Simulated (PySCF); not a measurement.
# Spin states and ions at one geometry of [W(C4H4)(CO)]2+

PySCF 2.14.0, UKS BP86, W def2-SVP with ECP60, C def2-SVP, H def2-SVP, O def2-SVP; non-relativistic Hamiltonian with scalar-relativistic core potentials where named; density fitting; no spin-orbit coupling; singlets restricted, open shells unrestricted. The geometry is relaxed for charge +2, triplet, vacuum:

```xyz
11

W    -0.4300    0.4269   -0.1875
C     0.9872    0.4432    1.1835
C     0.0580    0.9716    2.2159
C    -0.9031   -0.0249    2.2389
C    -0.3676   -0.9579    1.2146
H     2.0709    0.1957    1.2518
H     0.1257    1.9286    2.7679
H    -1.8444   -0.1131    2.8146
H    -0.0795   -2.0301    1.2986
C     0.2852   -0.2962   -2.1010
O     0.7308   -0.7399   -3.0473
```

Energies count from the relaxed state; an electron taken off or put on is at rest in vacuum. Charges and spins are Mulliken's.

Order these states by energy, lowest first.
A. charge +2, quintet, vacuum
B. charge +1, doublet, vacuum
C. charge +1, quartet, vacuum
D. charge +3, quartet, vacuum
E. charge +3, doublet, vacuum
F. charge +2, triplet, vacuum

B (-12.24 eV), C (-11.51 eV), F (0.00 eV), A (1.94 eV), E (19.57 eV), D (19.59 eV).

How do charge and spin on the first atom follow?


```json
{"state": "charge +2, triplet, vacuum", "spin squared": "2.03", "charge on W1 (e)": "1.06", "spin on W1 (e)": "2.02", "dipole about the centre of mass (D)": "3.85"}
{"state": "charge +2, quintet, vacuum", "spin squared": "6.01", "charge on W1 (e)": "1.04", "spin on W1 (e)": "2.96", "dipole about the centre of mass (D)": "4.58"}
{"state": "charge +3, doublet, vacuum", "spin squared": "0.76", "charge on W1 (e)": "1.39", "spin on W1 (e)": "1.07", "dipole about the centre of mass (D)": "6.07"}
{"state": "charge +3, quartet, vacuum", "spin squared": "3.77", "charge on W1 (e)": "1.33", "spin on W1 (e)": "2.44", "dipole about the centre of mass (D)": "7.35"}
{"state": "charge +1, doublet, vacuum", "spin squared": "0.77", "charge on W1 (e)": "0.69", "spin on W1 (e)": "0.99", "dipole about the centre of mass (D)": "3.33"}
{"state": "charge +1, quartet, vacuum", "spin squared": "3.78", "charge on W1 (e)": "0.78", "spin on W1 (e)": "2.56", "dipole about the centre of mass (D)": "2.48"}
```

With an electron taken off (doublet, the lower of the two states computed) the charges change, summed by element, by W +0.34 e, C +0.27 e, H +0.28 e, O +0.12 e. The vertical ionisation energy is 19.57 eV, against −ε(HOMO) = 16.51 eV over both spins of the relaxed state. The level lies 3.1 eV too high, as is usual for semilocal functionals and global hybrids, which keep a self-interaction error.

With an electron put on (doublet, the lower of the two states computed) the charges change, summed by element, by W -0.37 e, C -0.23 e, H -0.27 e, O -0.13 e. The vertical electron affinity is 12.24 eV, against −ε(LUMO) = 14.97 eV over both spins of the relaxed state.

Open shells may have lower solutions than those found.

On relaxing from the template, bonds within or between ligands changed, so the formula names the start rather than the bonding at the end. A frequency check found unstable modes (1, the lowest at -15 cm⁻¹), so the relaxed geometry is a saddle point, or these are noise.

Time and hardware: 7 timed runs behind this (inputs of 11 atoms) took 4.4 s to 3 min of wall time each (median 6.8 s), on 4 threads of Arm Neoverse V2. The hosts were shared with other jobs, which can slow a run.
